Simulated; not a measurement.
A set of 12 reactions (group exchange), with CCSD(T)/CBS values in kJ/mol:

```json
{"reaction": "`S[SiH2][TeH]` + `C=C(Cl)CF` → `FC[SiH2]S` + `C=C(Cl)[TeH]`", "ΔE": "98.6"}
{"reaction": "`B[O][AlH][CH2]S` + `C=C(C)F` → `B/C=C(/C)F` + `[OH][AlH][CH2]S`", "ΔE": "104.1"}
{"reaction": "`N=[C](Cl)[AlH][F]` + `CSCF` → `FC[S][AlH][F]` + `CC(=N)Cl`", "ΔE": "-150.8"}
{"reaction": "`C[SiH2][Al]([F])[F]` + `O[SiH](Cl)Br` → `C[Si](O)(Cl)Br` + `[F][Al]([F])[SiH3]`", "ΔE": "-21.9"}
{"reaction": "`BOC(=N)Cl` + `C=[CH][AlH][CH3]` → `B[C](=C)[AlH][CH3]` + `N=C(O)Cl`", "ΔE": "80.8"}
{"reaction": "`C[Se][Al]([Cl])[Cl]` + `C#N` → `N#[C][Al]([Cl])[Cl]` + `C[SeH]`", "ΔE": "60.8"}
{"reaction": "`O[SiH]([SiH3])S` + `[CH2]1[S][GeH2]1` → `[SiH3][CH]1[S][GeH2]1` + `O[SiH2]S`", "ΔE": "-20.3"}
{"reaction": "`CO[SiH2][AlH2]` + `C[BH][GeH3]` → `C[B]([AlH2])[GeH3]` + `CO[SiH3]`", "ΔE": "17.6"}
{"reaction": "`BO[SiH2]S` + `CC1(C)C=N1` → `BC1(C)C=N1` + `CO[SiH2]S`", "ΔE": "193.1"}
{"reaction": "`C=CB[SiH2][SiH3]` + `C=COC` → `CO[SiH2][SiH3]` + `C=CBC=C`", "ΔE": "-158.3"}
{"reaction": "`C=C=[N][AlH2]` + `CC(C)CN` → `C[CH]([AlH2])CN` + `C=C=NC`", "ΔE": "174.6"}
{"reaction": "`OB(O)CI` + `C1=CCC=C1` → `OB(O)C1=CCC=C1` + `CI`", "ΔE": "-22.1"}
```

Calculated with an electronic-structure code (gas phase, PBE0-D4/def2-TZVP geometries, no zero-point term in ΔE). CCSD(T)/CBS adds triple-zeta CCSD(T) − MP2 to the extrapolated MP2 energy (def2 sets, frozen cores). This one scheme is used for every species. Functionals use def2-TZVPP. B3LYP here is the variant with VWN-RPA as its local correlation; programs differ in this. Elements past krypton have def2 core potentials. For Br, Ge, I, Se, Te outer-core shells are correlated without core-valence functions, which leaves a few kJ/mol of doubt a bond. Scalar relativity is left out up to krypton. Each species was taken in one conformer, which may not be the lowest. Close contacts that the SMILES don't draw, and that count in the energies: Al···F 1.96 Å in `FC[S][AlH][F]`.

Question: Give the mean, mean absolute and largest difference (level minus CCSD(T)/CBS, kJ/mol) for: PBE-D4, B3LYP-D4, ωB97X-V, B2PLYP, PBE, PBE0, HF/def2-TZVPP, MP2/def2-TZVPP, SCS-MP2/def2-TZVPP, CCSD(T)/def2-TZVPP, HF/def2-QZVPP, MP2/def2-QZVPP, SCS-MP2/def2-QZVPP, CCSD/CBS(def2). (Best estimate.)

Answer: Computed: 
```json
{"level": "PBE-D4", "mean": "1.9", "mean absolute": "9.2", "largest": "30.5"}
{"level": "B3LYP-D4", "mean": "1.1", "mean absolute": "3.5", "largest": "11.5"}
{"level": "ωB97X-V", "mean": "0.6", "mean absolute": "3.2", "largest": "8.8"}
{"level": "B2PLYP", "mean": "0.3", "mean absolute": "2.8", "largest": "-7.8"}
{"level": "PBE", "mean": "2.1", "mean absolute": "9.7", "largest": "28.8"}
{"level": "PBE0", "mean": "2.3", "mean absolute": "7.0", "largest": "19.1"}
{"level": "HF/def2-TZVPP", "mean": "1.5", "mean absolute": "8.1", "largest": "-22.7"}
{"level": "MP2/def2-TZVPP", "mean": "-1.3", "mean absolute": "3.2", "largest": "-8.3"}
{"level": "SCS-MP2/def2-TZVPP", "mean": "-1.5", "mean absolute": "3.3", "largest": "-8.1"}
{"level": "CCSD(T)/def2-TZVPP", "mean": "-0.1", "mean absolute": "1.5", "largest": "-6.1"}
{"level": "HF/def2-QZVPP", "mean": "1.2", "mean absolute": "8.4", "largest": "-24.6"}
{"level": "MP2/def2-QZVPP", "mean": "-1.4", "mean absolute": "3.5", "largest": "-9.0"}
{"level": "SCS-MP2/def2-QZVPP", "mean": "-1.5", "mean absolute": "3.1", "largest": "-10.8"}
{"level": "CCSD/CBS(def2)", "mean": "0.5", "mean absolute": "1.6", "largest": "-4.8"}
```

The largest T1 diagnostic in the set is 0.015, for `C=C=[N][AlH2]` (customary mark 0.02).

CCSD(T)/CBS is a level of theory with its own doubt, and the functionals carry their triple-zeta basis error, so these figures describe this set and don't rank the functionals.

Wall-clock times of runs on species here (3 to 16 atoms): PBE-D4/def2-TZVPP single point (48 runs), 0.35 to 5.5 s each on 2 to 4 threads, plus one NVIDIA H100 GPU for one of the runs; B3LYP-D4/def2-TZVPP single point (48 runs), 0.35 to 11 s each on 2 to 4 threads, plus one NVIDIA H100 GPU for one of the runs; wB97X-V/def2-TZVPP single point (48 runs), 0.85 to 17 s each on 2 to 4 threads, plus one NVIDIA H100 GPU for one of the runs; MP2/def2-QZVPP single point (45 runs), 6 to 47 s each on 2 to 4 threads, plus one NVIDIA H100 GPU for one of the runs; PBE0-D4/def2-TZVP relaxation (48 runs), 1.3 s to 1.7 min each on 2 to 4 threads, plus one NVIDIA H100 GPU for 2 of the runs; PBE0-D4/def2-TZVP vibrational analysis (38 runs), 3.6 s to 5.1 min each on 2 to 4 threads, plus one NVIDIA H100 GPU for one of the runs. They ran on various AMD EPYC, Arm Neoverse and Intel Xeon processors (where recorded). Some hosts and some GPUs were shared, so the times are rough. The program was a development build.
